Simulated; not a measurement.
Values are calculated unless marked as measured or tabulated.
All-electron atom: P4+ in [Ne] 3d1 (not the ground configuration). Code: a radial shooting solver on a logarithmic mesh with Libxc functionals. Model: scalar-relativistic Kohn-Sham, exchange-only LDA, spin-polarised, spherical densities, point nucleus; open shells are filled with parallel spins first.

Normalised radial functions P(r) = r R(r), r in bohr:

r	2s up	2s down	3d down
0.007788	0.2151	0.2155	0.0000
0.008781	0.2387	0.2391	0.0000
0.009901	0.2643	0.2647	0.0000
0.01116	0.2920	0.2925	0.0000
0.01259	0.3217	0.3223	0.0000
0.01419	0.3535	0.3541	0.0000
0.016	0.3870	0.3877	0.0000
0.01804	0.4221	0.4229	0.0001
0.02034	0.4584	0.4592	0.0001
0.02312	0.4978	0.4986	0.0001
0.02607	0.5344	0.5354	0.0002
0.02939	0.5699	0.5709	0.0003
0.03314	0.6029	0.6040	0.0004
0.03736	0.6319	0.6330	0.0005
0.04212	0.6550	0.6561	0.0007
0.0475	0.6700	0.6712	0.0010
0.05355	0.6746	0.6758	0.0014
0.06038	0.6659	0.6671	0.0019
0.06808	0.6411	0.6423	0.0027
0.07676	0.5973	0.5984	0.0037
0.08724	0.5266	0.5275	0.0052
0.09836	0.4353	0.4360	0.0071
0.1109	0.3183	0.3188	0.0097
0.125	0.1754	0.1756	0.0131
0.141	0.0077	0.0077	0.0175
0.159	-0.1815	-0.1819	0.0234
0.1792	-0.3869	-0.3877	0.0310
0.2021	-0.6007	-0.6019	0.0408
0.2278	-0.8132	-0.8147	0.0533
0.2569	-1.0126	-1.0144	0.0690
0.292	-1.1969	-1.1990	0.0899
0.3292	-1.3303	-1.3325	0.1142
0.3712	-1.4152	-1.4174	0.1436
0.4185	-1.4447	-1.4467	0.1786
0.4718	-1.4164	-1.4180	0.2199
0.532	-1.3333	-1.3344	0.2675
0.5998	-1.2034	-1.2037	0.3215
0.6763	-1.0391	-1.0386	0.3812
0.7625	-0.8557	-0.8543	0.4451
0.8597	-0.6696	-0.6672	0.5109
0.9694	-0.4954	-0.4923	0.5754
1.102	-0.3357	-0.3322	0.6378
1.242	-0.2173	-0.2137	0.6852
1.401	-0.1304	-0.1272	0.7165
1.579	-0.0719	-0.0694	0.7272
1.78	-0.0361	-0.0344	0.7142
2.007	-0.0163	-0.0153	0.6763
2.263	-0.0065	-0.0060	0.6149
2.552	-0.0023	-0.0021	0.5342
2.877	-0.0007	-0.0006	0.4409
3.244	-0.0002	-0.0002	0.3433
3.687	0.0000	0.0000	0.2443
4.157	0.0000	0.0000	0.1642
4.687	0.0000	0.0000	0.1012
5.285	0.0000	0.0000	0.0565
5.959	0.0000	0.0000	0.0283
6.719	0.0000	0.0000	0.0125

2s up: eigenvalue -229.84 eV, 1 radial node at r = 0.142 bohr, <r> = 0.519 bohr, 90 % of the charge inside 0.815 bohr. 2s down: eigenvalue -229.57 eV, 1 radial node at r = 0.142 bohr, <r> = 0.518 bohr, 90 % of the charge inside 0.813 bohr. 3d down (empty): eigenvalue -30.148 eV, 0 radial nodes, <r> = 1.94 bohr, 90 % of the charge inside 3.04 bohr.

Time and hardware: the calculation behind this took 0.09 s on one thread (processor not recorded).
